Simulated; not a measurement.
Cm+, configuration [Xe] 4f14 5d10 5f7 6s1.75 6p6 7s2 6f0.25 (fractional occupations, a model configuration). All-electron calculation, scalar-relativistic Kohn-Sham, PBE, spin-polarised, spherical densities, finite nucleus; open shells are filled with parallel spins first (spin-orbit coupling, left out, can overturn this in heavy ions); Fermi nuclear charge, rms radius 5.8153 fm. Program: a radial shooting solver on a logarithmic mesh with Libxc functionals.

Normalised radial functions P(r) = r R(r), r in bohr:

r	6s down	5f down	7s down
0.00089	0.0721	0.0000	0.0259
0.001266	0.0886	0.0000	0.0318
0.001799	0.1065	0.0000	0.0382
0.002559	0.1238	0.0000	0.0444
0.003609	0.1365	0.0000	0.0490
0.005132	0.1389	0.0000	0.0499
0.007297	0.1215	0.0001	0.0436
0.01038	0.0737	0.0002	0.0264
0.01475	-0.0103	0.0007	-0.0037
0.02098	-0.1176	0.0023	-0.0422
0.02983	-0.1998	0.0074	-0.0717
0.04241	-0.1735	0.0224	-0.0622
0.06031	0.0147	0.0613	0.0054
0.08575	0.2508	0.1466	0.0901
0.1219	0.2264	0.2923	0.0808
0.172	-0.1614	0.4496	-0.0588
0.2446	-0.3957	0.4783	-0.1409
0.3477	0.0863	0.1999	0.0358
0.4945	0.5806	-0.3522	0.2047
0.7031	0.0485	-0.8442	-0.0103
0.9997	-0.8631	-0.9532	-0.3063
1.422	-0.9760	-0.7341	-0.1536
2.021	-0.4847	-0.4264	0.3311
2.874	-0.1154	-0.1898	0.6290
4.087	-0.0116	-0.0616	0.5092
5.765	-0.0004	-0.0129	0.2151
8.197	0.0000	-0.0013	0.0407
11.65	0.0000	0.0000	0.0028
16.57	0.0000	0.0000	0.0000
23.56	0.0000	0.0000	0.0000
33.51	0.0000	0.0000	0.0000

6s down: eigenvalue -63.485 eV, 5 radial nodes at r = 0.0142, 0.0591, 0.152, 0.333, 0.715 bohr, <r> = 1.35 bohr, 90 % of the charge inside 1.92 bohr. 5f down (empty): eigenvalue -14.296 eV, 1 radial node at r = 0.400 bohr, <r> = 1.24 bohr, 90 % of the charge inside 2.00 bohr. 7s down: eigenvalue -11.293 eV, 6 radial nodes at r = 0.0142, 0.0590, 0.152, 0.331, 0.696, 1.60 bohr, <r> = 3.44 bohr, 90 % of the charge inside 4.93 bohr.

Cost: the calculation behind this took 0.45 s on one thread of Arm Neoverse V2. The host was shared with other jobs, which can slow a run.
